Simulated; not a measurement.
## A rate constant, worked out

An elementary step of GaH$_{5}$SO, singlet (GaH₃S ([SH][GaH2]) + H₂O → GaH₃O ([OH][GaH2]) + H₂S (still joined by a long Ga–S bond); Ga–S, H–O broken or loosened, Ga–O, S–H formed or tightened). The start structure is the complex of the reactants, bound by 0.61 eV, and the electronic barrier above it is 0.823 eV by CCSD(T) at an estimated basis limit (MP2 extrapolated from triple and quadruple zeta, plus CCSD(T) − MP2 in triple zeta). Computed with an electronic-structure code (basis: def2-TZVPP and def2-QZVPP); correlated methods freeze the cores. Filled d shells of the heavier atoms are correlated. The def2 sets are not built for correlating such inner shells, so the correlated values are less sure here. Extrapolation: Hartree–Fock as exp(−7.88 √X), correlation as X^−2.97. Harmonic wavenumbers at PBE0-D4/def2-TZVP, in cm⁻¹:

Start: 132, 208, 257, 317, 372, 394, 437, 571, 606, 687, 691, 733, 1614, 1973, 1998, 2718, 3683, 3875.

Saddle: 538i, 215, 297, 354, 440, 477, 547, 566, 598, 679, 734, 812, 1256, 1535, 1988, 2008, 2721, 3886.

**Question.** Work out the transition-state-theory rate constant at 800 K from these numbers alone (harmonic vibrations; rotation, path degeneracy and anharmonicity left out), and the Wigner tunnelling factor. Use 1 cm⁻¹ = 1.2398 × 10⁻⁴ eV and k_B = 8.617 × 10⁻⁵ eV/K.

**Answer.** Zero-point energies, half the sums: start 21266/2 cm⁻¹ = 1.3183 eV; saddle, real modes only, 19113/2 cm⁻¹ = 1.1849 eV.
Barrier with zero-point energy: 0.823 + 1.1849 − 1.3183 = 0.6896 eV.
k_BT = 0.06894 eV, so the barrier is 10.00 k_BT.
Vibrational partition functions from the zero-point level, ln q = −Σ ln(1 − exp(−hν/k_BT)): start 8.522, saddle 6.426.
k = (k_BT/h) exp(ln q‡ − ln q) exp(−E0/k_BT), with log₁₀(k_BT/h in s⁻¹) = 13.22: log₁₀ k = 13.22 + (-2.096 − 10.00)/2.3026 = 7.97, so k ≈ 9 × 10^(7) s⁻¹.
Wigner factor: 1 + (hν‡/k_BT)²/24 = 1 + (0.97)²/24 = 1.04. A change of 1 kcal/mol (0.043 eV) in the barrier would change k by a factor of 1.9 at this temperature.

No T1 diagnostic of these runs exceeds 0.014.

Labels in which every atom is bracketed show which atoms are joined, not bond orders.

For scale, one of the runs: CCSD(T)/def2-TZVPP, 191 basis functions, launched by `dft run in.yaml --threads 4 --pin off --events-out ev --progress --plain --max-ram 9574MiB`. The run took 78 s on 4 CPU threads of an Intel Xeon (shared host), with 2 GiB of host memory at its peak.
